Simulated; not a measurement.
C₂H₈AlClSi, SMILES `[AlH2][CH2][SiH2]CCl`, one more setting.

```yaml
crystal:
  periodic: [false, false, false]
  atoms:
    - {symbol: Al, position_ang: [-0.697909, 2.176454, 1.299409]}
    - {symbol: C, position_ang: [-0.818461, 0.411513, 0.483910]}
    - {symbol: Si, position_ang: [0.780592, -0.253529, -0.185004]}
    - {symbol: C, position_ang: [0.557010, -1.894457, -1.091518]}
    - {symbol: Cl, position_ang: [-0.591907, -1.690669, -2.444908]}
    - {symbol: H, position_ang: [-0.434520, 2.309731, 2.859238]}
    - {symbol: H, position_ang: [-0.856280, 3.474059, 0.400391]}
    - {symbol: H, position_ang: [-1.201279, -0.306370, 1.218576]}
    - {symbol: H, position_ang: [-1.520530, 0.454066, -0.357679]}
    - {symbol: H, position_ang: [1.400858, 0.705899, -1.139242]}
    - {symbol: H, position_ang: [1.752466, -0.497707, 0.921329]}
    - {symbol: H, position_ang: [0.154116, -2.668640, -0.437124]}
    - {symbol: H, position_ang: [1.496342, -2.255050, -1.512577]}
basis:
  gaussian: {orbitals: STO-3G, fitting: {mean_field: cc-pVTZ-jkfit}}
magnetization: {spin_polarized: false, initial_magnetization: 2}
hamiltonian: {xc: {name: CAM-B3LYP}, dispersion: d4}
scf: {lower_state_search: off}
```

```sh
$ dft run in.yaml --threads 4 --pin off --events-out ev --progress --plain --max-ram 10444MiB
```

Shortened log:

```
Functional definition: CAM-B3LYP
761 factors; integrals over basis functions are off by at most 8.7e-4 eV
761 factors; integrals over basis functions are off by at most 3.2e-7 eV
mean field evaluation 1: about -28852.8929 eV, gradient 2.5e1 eV
mean field evaluation 2: about -28852.8937 eV, gradient 2.5e1 eV
mean field evaluation 4: about -28856.4665 eV, gradient 1.5e1 eV
mean field evaluation 8: about -28857.9739 eV, gradient 7.7e0 eV
mean field evaluation 16: about -28858.4915 eV, gradient 2.3e-2 eV
mean field -28858.49152235 eV, -1060.5300024583 hartree, gradient 6.2e-7 eV, S^2 2.000000; 0 other end points of the search recorded, 0 dependent functions left out
reference -28858.49163436 eV, -1060.5300065745 hartree; 33, 31 occupied and 12, 14 virtual orbitals, 761 factors
Total energy: -28858.77077991 eV, -1060.5402649844 hartree
Checks for a lower state left out: stability, starts, cluster_reference, orbital_swaps, neighbouring_geometries, increment
```

It took 2.2 s on 4 threads of an AMD EPYC 7571 on a shared host, with 0.14 GiB of host memory at the peak.
